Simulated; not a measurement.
Se3+, configuration [Ar] 3d10 4s2 4p0.5 4f0.5 (fractional occupations, a model configuration). All-electron calculation, scalar-relativistic Kohn-Sham, r2SCAN, spin-unpolarised, spherical densities, finite nucleus; meta-GGA in the generalised Kohn-Sham scheme; Fermi nuclear charge, rms radius 4.14 fm. Program: a radial shooting solver on a logarithmic mesh with Libxc functionals.

Normalised radial functions P(r) = r R(r), r in bohr:

r              3s
0.004757   0.2119
0.006396   0.2659
0.008599   0.3262
0.01147    0.3862
0.01542    0.4390
0.02057    0.4655
0.02765    0.4423
0.03717    0.3375
0.04958    0.1333
0.06666   -0.1792
0.08891   -0.5233
0.1195    -0.7754
0.1607    -0.7276
0.2143    -0.2692
0.2882     0.5216
0.3844     1.2326
0.5168     1.4812
0.6948     1.1672
0.9267     0.6371
1.246      0.2231
1.662      0.0495
2.234      0.0058
3.004      0.0003
4.006      0.0000
5.386      0.0000
7.184      0.0000
9.659      0.0000
12.99      0.0000

3s: eigenvalue -259.99 eV, 2 radial nodes at r = 0.0568, 0.239 bohr, <r> = 0.573 bohr, 90 % of the charge inside 0.853 bohr.

The run behind this took 0.16 s on one thread (processor not recorded).
